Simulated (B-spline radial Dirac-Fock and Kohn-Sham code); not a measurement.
In the model described below, an N6 (4f5/2) vacancy in the Pu atom in the configuration [Rn] 5f6 7s2, lives for 1.7 fs, which corresponds to a natural width of 0.386 eV. Out of 1000 such holes, about 0.38 decay by emitting a photon, 2 by a Coster-Kronig transition that moves the hole within the N shell, and the rest by ordinary Auger emission. The strongest X-ray line is N6-O4 at 320.5 eV, with 94 % of the radiative rate. The strongest electron group is N6-O5O6 near 313 eV, with 14 % of the non-radiative rate.

Level of theory: one-electron (LDA, Dirac) transition rates at Dirac-Fock energies; an atomic code on a B-spline grid.

Values without a named source are computed, but for edge energies of neutral atoms, which are taken from tables.
